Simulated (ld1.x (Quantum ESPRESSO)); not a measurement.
**Building the TM potential for titanium (Ti) (PBEsol, fully relativistic).**

ld1.x (Quantum ESPRESSO) 7.5 input, shortened:

```
&input
   title='Ti', zed=22., rel=2, dft='PBESOL', iswitch=3,
   config='[Ar] 3d2 4s1 4p0', rel_dist='average'
 /
 &inputp
   pseudotype=2, tm=.true., lloc=2,
   nlcc=.false.
 /
3
4S  1  0   1.00   0.00  3.00  3.00  0.0
4P  2  1   0.00   0.00  3.20  3.20  0.0
3D  3  2   2.00   0.00  1.35  1.35  0.0
 &test
   configts(1)='3d2 4s1 4p0'
 /
```

Open shells are filled in proportion to 2j + 1 (rel_dist='average').

(1) Estimate the cutoffs (Ry, on a coarse ladder) from which the occupation-weighted sum of valence levels, in a spherical-Bessel basis at the reference potential, stays within 10 and 1 mRy of its value at 400 Ry.

(2) Does the potential have ghost states?

(3) Which valence shell sets the plane-wave cutoff?

(4) Tests: 3d2 4s2 4p0; 3d2 4s0 4p0; 3d1 4s0 4p0; 3d2 4s0 4p1; 3d3 4s1 4p0; 3d1 4s2 4p1; 3d2 4s1 4p1. Which has the largest error in its energy relative to the reference configuration, and how large is it?

Answers

(1) 90 Ry and 110 Ry.

(2) Ghost states, extra bound levels that the all-electron valence spectrum of the same l lacks: s at -222.9 eV, p3/2 at -98.5 eV, p1/2 at -97.8 eV. A true bound ghost makes a file unfit for plane-wave use.

(3) 3d: its level needs 100 Ry to come within 1 mRy, against 12 Ry for 4s.

(4) 3d1 4s0 4p0, with +192 meV (all-electron minus pseudo) on +40.37 eV.

Run time: the run behind this took 3.4 s of wall time on one thread (processor not recorded).
